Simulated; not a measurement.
trans-V(NH3)2(acac)2 (C10H20N2O4V), 37 atoms. Hardware: 2 threads of AMD EPYC 7R13 on a shared host and a share (18 GiB) of an NVIDIA H100 80GB HBM3.

Correlated methods freeze 21 core orbitals; core or outer-core shells of V are correlated, in sets that lack core-valence functions. Single mean-field runs in def2-TZVP are fitted with def2-universal-jkfit.

Problem. How many basis functions does each of these runs have, and roughly what does it cost? HF/STO-3G, charge 0 quartet, energy; PBE0-D4/def2-SVP, charge 0 quartet, energy, from earlier orbitals; PBE-D4/def2-SVP, charge 0 quartet, relaxation, 6 steps; r2SCAN-D4/def2-TZVP, charge 0 quartet, energy, from earlier orbitals; PBE0-D4/def2-SVP, charge 0 quartet, energy with a search over starts; B2PLYP/def2-TZVP, charge 0 quartet, energy, from earlier orbitals; PBE-D4/def2-SVP, charge 0 quartet, energy, from earlier orbitals; MP2/def2-SVP, charge 0 quartet, energy, from earlier orbitals; PBE0-D4/def2-TZVP, charge 0 quartet, energy, from earlier orbitals; RPA@PBE/def2-SVP, charge 0 quartet, energy, from earlier orbitals; PBE-D4/def2-TZVP, charge 0 quartet, energy and forces, from earlier orbitals.

Solution. Other jobs shared the machine, so times can vary by a factor of up to 3.

```json
{"run": "HF/STO-3G, charge 0 quartet, energy", "functions": "118", "fitting or Cholesky vectors": "1698", "wall time": "6 s", "peak host memory (GiB)": "0.77"}
{"run": "PBE0-D4/def2-TZVP, charge 0 quartet, energy, from earlier orbitals", "functions": "661", "fitting or Cholesky vectors": "1836", "wall time": "6 s", "peak host memory (GiB)": "1.2"}
{"run": "MP2/def2-SVP, charge 0 quartet, energy, from earlier orbitals", "functions": "355", "fitting or Cholesky vectors": "3665", "wall time": "8 s", "peak host memory (GiB)": "0.96"}
{"run": "PBE0-D4/def2-SVP, charge 0 quartet, energy, from earlier orbitals", "functions": "355", "fitting or Cholesky vectors": "3665", "wall time": "8 s", "peak host memory (GiB)": "1.1"}
{"run": "RPA@PBE/def2-SVP, charge 0 quartet, energy, from earlier orbitals", "functions": "355", "fitting or Cholesky vectors": "3665", "wall time": "8.5 s", "peak host memory (GiB)": "1.9"}
{"run": "PBE-D4/def2-SVP, charge 0 quartet, energy, from earlier orbitals", "functions": "355", "fitting or Cholesky vectors": "4038", "wall time": "9.5 s", "peak host memory (GiB)": "1.1"}
{"run": "PBE0-D4/def2-SVP, charge 0 quartet, energy with a search over starts", "functions": "355", "fitting or Cholesky vectors": "3665", "wall time": "9.5 s", "peak host memory (GiB)": "1.1"}
{"run": "PBE-D4/def2-TZVP, charge 0 quartet, energy and forces, from earlier orbitals", "functions": "661", "fitting or Cholesky vectors": "1836", "wall time": "9.5 s", "peak host memory (GiB)": "1.3"}
{"run": "r2SCAN-D4/def2-TZVP, charge 0 quartet, energy, from earlier orbitals", "functions": "661", "fitting or Cholesky vectors": "1836", "wall time": "11 s", "peak host memory (GiB)": "1.3"}
{"run": "B2PLYP/def2-TZVP, charge 0 quartet, energy, from earlier orbitals", "functions": "661", "fitting or Cholesky vectors": "1836", "wall time": "15 s", "peak host memory (GiB)": "3.2"}
{"run": "PBE-D4/def2-SVP, charge 0 quartet, relaxation, 6 steps", "functions": "355", "fitting or Cholesky vectors": "4038", "wall time": "30 s", "peak host memory (GiB)": "1.1"}
```
